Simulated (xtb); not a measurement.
C₄H₂Cl₃F, SMILES C=C=C(C(Cl)(F)Cl)Cl. All values are semi-empirical tight-binding results from xtb (GFN2-xTB unless named), good for trends rather than for accurate numbers. Geometry: GFN2-xTB. This is a generated structure with no PubChem entry under its InChIKey; it may be hypothetical. The values are those of a single conformer.

Computed properties:
The point group as xtb finds it is Cs. The orbital gap is 4.25 eV, the dipole moment is 2.90 D and the zero-point energy is 28.7 kcal/mol. The G − E(el) at 298.15 K (modified RRHO) comes out as 6.6 kcal/mol and the static polarisability (D4 model) is 86.9 bohr³. The solvation energy, GFN2-xTB/ALPB(water) is -3.3 kcal/mol. The solvation energy, GFN2-xTB/ALPB(acetone) is -7.9 kcal/mol.
